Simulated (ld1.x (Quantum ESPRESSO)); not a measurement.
## What the settings do to the TM potential of thorium

Base potential:

thorium (Th), norm-conserving Troullier–Martins (Kleinman–Bylander form), made with ld1.x (Quantum ESPRESSO) 7.5 (LDA (PZ), scalar-relativistic). Core [Xe] 4f14 5d10, reference 5f0 6s2 6p6 6d2 7s0.5 7p0 (charge +1.5). Waves: 6s (bound): rc 1.95 bohr; 6p (bound): rc 2.00 bohr; 5f (bound, empty): rc 1.70 bohr; 6d (bound): rc 2.35 bohr. Local part: the d channel. Core correction: none.

Occupied shells without a wave of their own: 7s. They enter only through the test configuration that unscreens the potential.

Cutoffs, loose and tight: the cutoffs (Ry, on a coarse ladder) from which the occupation-weighted sum of valence levels, in a spherical-Bessel basis at the reference potential, stays within 10 and 1 mRy of its value at 400 Ry. They do not see the model core or the augmentation charge, which bear on the density cutoff. Test errors are all-electron minus pseudo excitation energies from the reference, over the configurations 5f0 6s2 6p6 6d2 7s2 7p0; 5f0 6s2 6p6 6d2 7s1 7p0; 5f0 6s2 6p6 6d2 7s0 7p0; 5f0 6s2 6p6 6d1 7s2 7p1; 5f0 6s2 6p6 6d0 7s0 7p0; 5f1 6s2 6p6 6d2 7s0 7p0; 5f0 6s1 6p6 6d2 7s2 7p0 (two spin-polarised tests are not counted in the largest error). A dash means not determined; rows that change the core or the reference have their own tests.

For the base: The cutoffs count occupied waves only; the empty 5f level needs 80 Ry at the loose tolerance.

On the changes marked as counting shells twice: ld1.x takes every shell without a wave as core, so the model core holds the marked electrons as well and exchange and correlation see them twice. This cancels in the reference configuration, but the file is broken for other ones, and its errors say nothing about a proper core correction.

```tsv
change	outcome	cutoff, loose	cutoff, tight	bound ghosts	largest test error (meV)
base	generated, misses its reference levels by 0.69 eV	45 Ry	70 Ry	none	+1403
core correction a·sin(br)/r model core inside 0.98 bohr (7s counted twice)	generated, misses its reference levels by 0.69 eV	45 Ry	70 Ry	none	+1300
wave 5f (bound): rc 1.70 bohr becomes 5f (bound): rc 2.10 bohr	generated, misses its reference levels by 0.69 eV	45 Ry	70 Ry	none	+1403
all radii scaled by about 0.75 (s 1.46, p 1.50, d 1.76, f 1.26 bohr)	failed: run_pseudo: Errors in PS-KS equation	–	–	–	–
local potential the s channel	failed: run_pseudo: Errors in PS-KS equation	–	–	–	–
wave 6p (bound): rc 2.00 bohr becomes 6p (bound): rc 1.86 bohr	generated, misses its reference levels by 0.69 eV	45 Ry	70 Ry	none	+1403
wave 6d (bound): rc 2.35 bohr becomes 6d (bound): rc 2.06 bohr	failed: run_pseudo: Errors in PS-KS equation	–	–	–	–
wave 6s (bound): rc 1.95 bohr becomes 6s (bound): rc 2.60 bohr	generated, misses its reference levels by 1.03 eV	40 Ry	50 Ry	none	+1823
```

(1) What comes out with this change to the base: functional Wu–Cohen?

(2) What comes out with this change to the base: reference 5f0 6s2 6p6 6d2 7s2 7p0?

(3) What comes out with this change to the base: wave 6s (bound): rc 1.95 bohr becomes 6s (bound): rc 2.26 bohr?

Answers

(1) outcome: generated, misses its reference levels by 0.68 eV; cutoff, loose: 45 Ry; cutoff, tight: 70 Ry; bound ghosts: none; largest test error (meV): +1383.

(2) outcome: generated, misses its reference levels by 0.52 eV; cutoff, loose: 45 Ry; cutoff, tight: 70 Ry; bound ghosts: none; largest test error (meV): -2357.

(3) outcome: generated, misses its reference levels by 0.85 eV; cutoff, loose: 40 Ry; cutoff, tight: 55 Ry; bound ghosts: none; largest test error (meV): +1598.

Time and hardware: 11 timed runs behind this (3 unconverged or failed) lasted 0.68 to 4.6 s of wall time each (median 3.1 s), on one thread (processor not recorded).
